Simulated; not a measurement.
`[CH3][Al]([CH3])[F]` + NH₃ → `[CH3][Al-]([CH3])([NH3+])[F]` at 400 K and 1 bar (adduct formation).

Gas-phase electronic energies from the program, PBE0-D4/def2-TZVP geometries. CCSD(T)/CBS adds triple-zeta CCSD(T) − MP2 to the extrapolated MP2 energy (def2 sets, frozen cores). This one scheme is used for every species. Each species was taken in one conformer, which may not be the lowest.

```csv
species,CCSD(T)/CBS energy (Eh),H − E (kJ/mol),S (J/(mol·K))
`[CH3][Al]([CH3])[F]`,-421.62460,225.1,395.0
NH₃,-56.50880,104.2,203.1
`[CH3][Al-]([CH3])([NH3+])[F]`,-478.17859,338.8,445.9
```

H − E and S are ideal-gas, rigid-rotor, harmonic terms from PBE0-D4/def2-TZVP, for one conformer and one mirror image of each species. 1 Eh = 2625.50 kJ/mol, R = 8.31446 J/(mol·K).

Task: By hand: ΔE, ΔH, ΔS and ΔG.

Result: ΔE = (-478.17859) − (-421.62460) − (-56.50880) = -0.04519 Eh = -118.6 kJ/mol. Δ(H − E) = 338.8 − 225.1 − 104.2 = 9.5, so ΔH = -109.1 kJ/mol. ΔS = 445.9 − 395.0 − 203.1 = -152.2 J/(mol·K). ΔG = -109.1 − 400 × (-152.2)/1000 = -48.2 kJ/mol.

Task: By hand: the equilibrium constant, and the temperature at which ΔG would vanish if ΔH and ΔS stayed fixed.

Result: log₁₀ K = −ΔG/(RT ln 10) = 6.3. ΔG = 0 at ΔH/ΔS = 717 K.

The number of gas molecules changes by -1, which sets the sign of ΔS. A doubt of 5 kJ/mol in ΔE shifts log₁₀ K by 0.7 here. Other conformers and mirror images would add mixing entropy, several J/(mol·K) or more a flexible species. Modes under 60 cm⁻¹, often nearly free rotors, make the harmonic entropy too high. These are equilibria of isolated gas molecules and say nothing of rates. Largest T1 diagnostic: 0.011 (customary marks: 0.02 for closed shells, 0.045 for open ones).

Wall-clock times of runs on species here (4 to 14 atoms): PBE0-D4/def2-TZVP relaxation (3 runs), 2.4 to 24 s each; PBE0-D4/def2-TZVP vibrational analysis (3 runs), 7.5 s to 3.4 min each. They ran on 2 to 4 threads of AMD EPYC 7R13 or Arm Neoverse V1 (where recorded). Some hosts were shared with other jobs. The program was a development build.
